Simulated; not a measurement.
Results of a calculation; reference values are marked as such.
Neutral manganese, 25 electrons, occupied as [Ar] 3d4 4s2 4p1 (not the ground configuration). Level of theory: non-relativistic Kohn-Sham, SCAN, spin-polarised, spherical densities, point nucleus; open shells are filled with parallel spins first; meta-GGA in the generalised Kohn-Sham scheme (a radial shooting solver on a logarithmic mesh with Libxc functionals).

Unscreened Slater integrals over Kohn-Sham orbitals (eV). They are taken over the spin-up orbitals.

\begin{tabular}{lr}
integral & value \\ \hline
F0(4p,4p) & 6.7820 \\
F2(4p,4p) & 3.4884 \\
F0(4p,4s) & 7.5861 \\
G1(4p,4s) & 4.7895 \\
F0(4p,3d) & 8.8846 \\
F2(4p,3d) & 1.7780 \\
G1(4p,3d) & 0.71397 \\
G3(4p,3d) & 0.59164 \\
F0(4p,3p) & 8.9999 \\
F2(4p,3p) & 1.4308 \\
G0(4p,3p) & 0.32946 \\
G2(4p,3p) & 0.37782 \\
F0(4s,4s) & 8.8023 \\
F0(4s,3d) & 11.176 \\
G2(4s,3d) & 1.2646 \\
F0(4s,3p) & 11.391 \\
G1(4s,3p) & 0.67578 \\
F0(3d,3d) & 23.421 \\
F2(3d,3d) & 10.871 \\
F4(3d,3d) & 6.7720 \\
F0(3d,3p) & 25.244 \\
F2(3d,3p) & 11.980 \\
G1(3d,3p) & 14.828 \\
G3(3d,3p) & 9.0104 \\
F0(3p,3p) & 27.548 \\
F2(3p,3p) & 13.845 \\
\end{tabular}

Derived for the open shells (J is the average intra-shell exchange parameter used in DFT+U). 3d: Racah B = F2/49 - 5 F4/441 = 0.1451 eV, C = 35 F4/441 = 0.5375 eV, C/B = 3.70, F4/F2 = 0.623, J = (F2 + F4)/14 = 1.260 eV. 4p: J = F2/5 = 0.6977 eV.

Cost: the run behind this needed 0.49 s (wall time) on one thread (processor not recorded).
